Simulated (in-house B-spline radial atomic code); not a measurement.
Fr⁺. Computed with a B-spline radial atomic code. Model: non-relativistic spherical atom: semilocal Troullier-Martins pseudo-atom, one channel per l, against all electrons, high spin, G0W0 and RPA with empty states to l = 8, local potential for every l without a channel, a model core (radius 0 = none) keeps its share of the functional.

The core holds an angular momentum without a channel of its own, so the local potential lets valence electrons into it.

Without relativity these are model numbers for so heavy an element.

What the tables leave out is listed at the end.

The pseudopotential gives back the lowest level of each angular momentum of its own functional in the configuration it was made in; a second state of the same l is only approximately right. Exact exchange, RPA and GW see the smooth pseudo-orbitals and miss the exchange with the core, for which the functional's share stands in. The column with an uncorrelated core keeps all orbitals and exact exchange, and so separates missing core correlation from pseudisation. Only the three outermost levels and the lowest empty one were computed. RPA here is direct RPA, with no exchange kernel, and its energies carry an (l + 1/2)⁻⁴ tail. A hybrid on a potential with a model core restores only its own semilocal share of the core's exchange.

Command:
```bash
python run_psgw.py task.json out
```
Settings (lengths in bohr, energies in hartree):
```
Z                      87
electrons              86
configuration          [Xe] 4f14 5d10 6s2 6p6
generated_in           [Rn] 7s1
functional             pbe,pbe
core_shells            13
radius_factor          1.3
core_correction        True
```

Run time, properties included: 15 s on 1 thread of Intel(R) Xeon(R) 6975P-C (Granite Rapids), with other jobs on the host.

Given: made with PBE; model core radius 1.488 bohr; local radius 2.478 bohr; mean-field start PBE.

Valence shells of the generating configuration: 6s, 6p, 7s.

Channel: s 2.315, p 2.602, d 3.4 (radii in bohr).

Computed: largest level miss in the spin-unpolarised generating configuration 0.039 eV; valence RPA correlation energy all-electron orbitals -0.33408 hartree; valence RPA correlation energy pseudo -0.36279 hartree; pseudo-atom RPA polarisability 19.008 bohr³.

```json
{"level": "6p", "occupied": "1", "mean-field all-electron (eV)": "-17.333", "mean-field pseudo minus all (eV)": "-0.061", "G0W0 all-electron (eV)": "-21.867", "G0W0 uncorrelated core minus all (eV)": "0.382", "G0W0 pseudo minus all (eV)": "0.139", "exchange self-energy all-electron (eV)": "-19.722", "exchange self-energy pseudo (eV)": "-15.78"}
{"level": "7s (empty)", "occupied": "0", "mean-field all-electron (eV)": "-5.1857", "mean-field pseudo minus all (eV)": "-0.109", "G0W0 all-electron (eV)": "-3.5241", "G0W0 uncorrelated core minus all (eV)": "0.099", "G0W0 pseudo minus all (eV)": "-0.061", "exchange self-energy all-electron (eV)": "-1.4426", "exchange self-energy pseudo (eV)": "-0.80932"}
```

Q: What is the all-electron RPA polarisability, core included?

A: 18.989 bohr³.

Given: mean-field start PBE0.

Computed: valence RPA correlation energy pseudo -0.33549 hartree; all-electron RPA polarisability, core included 17.185 bohr³; pseudo-atom RPA polarisability 17.542 bohr³.

| level | occupied | mean-field all-electron (eV) | mean-field pseudo minus all (eV) | G0W0 all-electron (eV) | G0W0 uncorrelated core minus all (eV) | G0W0 pseudo minus all (eV) | exchange self-energy all-electron (eV) | exchange self-energy pseudo (eV) |
| --- | --- | --- | --- | --- | --- | --- | --- | --- |
| 6p | 1 | -18.682 | 0.025 | -22.03 | 0.377 | 0.204 | -19.696 | -15.699 |
| 7s (empty) | 0 | -4.6163 | -0.044 | -3.5542 | 0.086 | -0.015 | -1.2347 | -0.6785 |

Q: What is the valence RPA correlation energy all-electron orbitals?

A: -0.30752 hartree.

Among the listed levels the largest G0W0 shift of the pseudo-atom is +0.20 eV, for 6p on the PBE0 start, while leaving the core uncorrelated moves that level by +0.38 eV. The rest, -0.17 eV, comes from pseudisation and the lost core exchange. Not in the tables (levels of low weight, unsolved or above zero; the highest and the empty levels are kept at any weight): on PBE the G0W0 levels 6s (pseudo minus all +0.21 eV, weights 0.28 and 0.36); on PBE0 the G0W0 levels 6s (pseudo minus all +0.71 eV, weights 0.65 and 0.64); no Hartree-Fock pseudo-atom is run with a model core.
